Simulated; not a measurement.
[Co(tn)2]2+ (C6H20CoN4²⁺). Total charge 2; quartet. Geometry PBE-D4/def2-SVP.

```xyz
31

Co    0.0593   -0.1180   -0.3561
N    -0.1436   -1.3904    1.2349
C     1.1310   -1.5196    2.0216
C     2.3106   -1.9836    1.1677
C     2.8493   -0.9837    0.1452
N     1.8992   -0.7466   -0.9950
H    -0.9047   -1.1219    1.8814
H    -0.4166   -2.3349    0.9105
H     1.3434   -0.5314    2.4815
H     0.9728   -2.2317    2.8583
H     3.1431   -2.2228    1.8614
H     2.0733   -2.9537    0.6737
H     3.8184   -1.3460   -0.2572
H     3.0510   -0.0021    0.6234
H     1.8110   -1.6292   -1.5293
H     2.3442   -0.0964   -1.6650
N    -0.0814    1.8612    0.1478
C    -1.5096    2.3033    0.3055
C    -2.3494    2.0547   -0.9471
C    -2.6631    0.5970   -1.2818
N    -1.4528   -0.1708   -1.7343
H     0.4364    2.1039    1.0094
H     0.3583    2.4523   -0.5796
H    -1.9343    1.7622    1.1773
H    -1.5312    3.3833    0.5611
H    -3.3196    2.5726   -0.7990
H    -1.8936    2.5650   -1.8265
H    -3.4393    0.5543   -2.0744
H    -3.0825    0.0718   -0.3980
H    -1.1336    0.2318   -2.6333
H    -1.7459   -1.1307   -1.9843
```

Single mean-field runs in def2-TZVP are fitted with def2-universal-jkfit. The order of the spin states hangs on the level: the doublet lies 0.06 eV below the quartet at BLYP-D4/def2-TZVP, but 0.49 eV above it at PBE0-D4/def2-TZVP.

Estimate the α-spin orbital energies around the gap (eV) with PBE-D4/def2-SVP, PBE-D4/def2-TZVP, BLYP-D4/def2-TZVP, PBE0-D4/def2-TZVP, ωB97X-V/def2-TZVP.


```json
{"orbital": "HOMO−5", "PBE-D4/def2-SVP": "-15.49", "PBE-D4/def2-TZVP": "-15.51", "BLYP-D4/def2-TZVP": "-15.46", "PBE0-D4/def2-TZVP": "-17.31", "ωB97X-V/def2-TZVP": "-19.83"}
{"orbital": "HOMO−4", "PBE-D4/def2-SVP": "-14.30", "PBE-D4/def2-TZVP": "-14.46", "BLYP-D4/def2-TZVP": "-14.37", "PBE0-D4/def2-TZVP": "-17.10", "ωB97X-V/def2-TZVP": "-19.59"}
{"orbital": "HOMO−3", "PBE-D4/def2-SVP": "-14.27", "PBE-D4/def2-TZVP": "-14.39", "BLYP-D4/def2-TZVP": "-14.30", "PBE0-D4/def2-TZVP": "-16.92", "ωB97X-V/def2-TZVP": "-19.40"}
{"orbital": "HOMO−2", "PBE-D4/def2-SVP": "-14.04", "PBE-D4/def2-TZVP": "-14.10", "BLYP-D4/def2-TZVP": "-13.94", "PBE0-D4/def2-TZVP": "-16.15", "ωB97X-V/def2-TZVP": "-18.58"}
{"orbital": "HOMO−1", "PBE-D4/def2-SVP": "-13.55", "PBE-D4/def2-TZVP": "-13.60", "BLYP-D4/def2-TZVP": "-13.46", "PBE0-D4/def2-TZVP": "-15.56", "ωB97X-V/def2-TZVP": "-17.97"}
{"orbital": "HOMO", "PBE-D4/def2-SVP": "-13.53", "PBE-D4/def2-TZVP": "-13.58", "BLYP-D4/def2-TZVP": "-13.44", "PBE0-D4/def2-TZVP": "-15.54", "ωB97X-V/def2-TZVP": "-17.96"}
{"orbital": "LUMO", "PBE-D4/def2-SVP": "-8.21", "PBE-D4/def2-TZVP": "-8.31", "BLYP-D4/def2-TZVP": "-8.26", "PBE0-D4/def2-TZVP": "-7.49", "ωB97X-V/def2-TZVP": "-5.62"}
{"orbital": "LUMO+1", "PBE-D4/def2-SVP": "-7.09", "PBE-D4/def2-TZVP": "-7.43", "BLYP-D4/def2-TZVP": "-7.40", "PBE0-D4/def2-TZVP": "-6.60", "ωB97X-V/def2-TZVP": "-4.71"}
{"orbital": "LUMO+2", "PBE-D4/def2-SVP": "-7.05", "PBE-D4/def2-TZVP": "-7.42", "BLYP-D4/def2-TZVP": "-7.40", "PBE0-D4/def2-TZVP": "-6.59", "ωB97X-V/def2-TZVP": "-4.70"}
{"orbital": "LUMO+3", "PBE-D4/def2-SVP": "-6.59", "PBE-D4/def2-TZVP": "-6.93", "BLYP-D4/def2-TZVP": "-6.93", "PBE0-D4/def2-TZVP": "-6.05", "ωB97X-V/def2-TZVP": "-4.10"}
{"orbital": "LUMO+4", "PBE-D4/def2-SVP": "-5.77", "PBE-D4/def2-TZVP": "-6.12", "BLYP-D4/def2-TZVP": "-6.11", "PBE0-D4/def2-TZVP": "-5.22", "ωB97X-V/def2-TZVP": "-3.30"}
{"orbital": "LUMO+5", "PBE-D4/def2-SVP": "-5.77", "PBE-D4/def2-TZVP": "-6.05", "BLYP-D4/def2-TZVP": "-6.07", "PBE0-D4/def2-TZVP": "-5.14", "ωB97X-V/def2-TZVP": "-3.19"}
{"orbital": "β HOMO", "PBE-D4/def2-SVP": "-12.93", "PBE-D4/def2-TZVP": "-13.08", "BLYP-D4/def2-TZVP": "-13.05", "PBE0-D4/def2-TZVP": "-15.88", "ωB97X-V/def2-TZVP": "-18.54"}
{"orbital": "β LUMO", "PBE-D4/def2-SVP": "-11.34", "PBE-D4/def2-TZVP": "-11.50", "BLYP-D4/def2-TZVP": "-11.43", "PBE0-D4/def2-TZVP": "-9.35", "ωB97X-V/def2-TZVP": "-7.16"}
```

Wall time of the runs with 31 atoms in the input: PBE0-D4/def2-TZVP single point, 8.5 s; PBE-D4/def2-TZVP single point, 9 s; PBE-D4/def2-SVP single point, 9.5 s; BLYP-D4/def2-TZVP single point, 12 s; wB97X-V/def2-TZVP single point, 12 s. They ran on one NVIDIA H100 GPU, with 2 threads of AMD EPYC 7R13. Launch command: `dft run in.yaml --threads 2 --pin off --events-out ev --progress --plain --max-ram 32768MiB --backend cuda --devices 0, --max-vram 18GiB`. This isn't a like-for-like benchmark. The hosts and some GPUs were shared, so the times are rough. The program was a development build.
